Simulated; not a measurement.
The numbers below are computed, except where a source is named.
The lawrencium ion Lr79+, 24 electrons, occupied as [Ar] 3d5 4d1 (not the ground configuration). Code: a radial shooting solver on a logarithmic mesh with Libxc functionals. Model: scalar-relativistic Kohn-Sham, PBE, spin-unpolarised, spherical densities, point nucleus.

Radial electron density D(r) = 4 pi r^2 rho(r):

| r (bohr) | D(r) (e/bohr) |
|---|---|
| 0.0006167 | 24.03 |
| 0.0007777 | 31.51 |
| 0.0009887 | 41.31 |
| 0.001247 | 53.05 |
| 0.001572 | 67.15 |
| 0.001983 | 83.46 |
| 0.002501 | 101.4 |
| 0.003154 | 119.7 |
| 0.004009 | 136.9 |
| 0.005056 | 149.2 |
| 0.006377 | 154.6 |
| 0.008042 | 151.8 |
| 0.01014 | 142.4 |
| 0.01279 | 132.8 |
| 0.01626 | 132.4 |
| 0.0205 | 148.4 |
| 0.02586 | 176.2 |
| 0.03261 | 196.7 |
| 0.04113 | 188.4 |
| 0.05186 | 152.1 |
| 0.06593 | 119.7 |
| 0.08315 | 121.1 |
| 0.1049 | 131.7 |
| 0.1322 | 108.8 |
| 0.1668 | 58.66 |
| 0.212 | 20.93 |
| 0.2674 | 7.335 |
| 0.3372 | 2.404 |
| 0.4252 | 0.4303 |
| 0.5363 | 0.02904 |
| 0.6763 | 0.0005660 |

D(r) has 3 maxima, at r = 0.00658, 0.0348, 0.104 bohr, and minima at 0.0145, 0.0726 bohr, inside which lie 1.82, 10.93 electrons.

The run behind this took 0.09 s of wall time on one thread (processor not recorded).
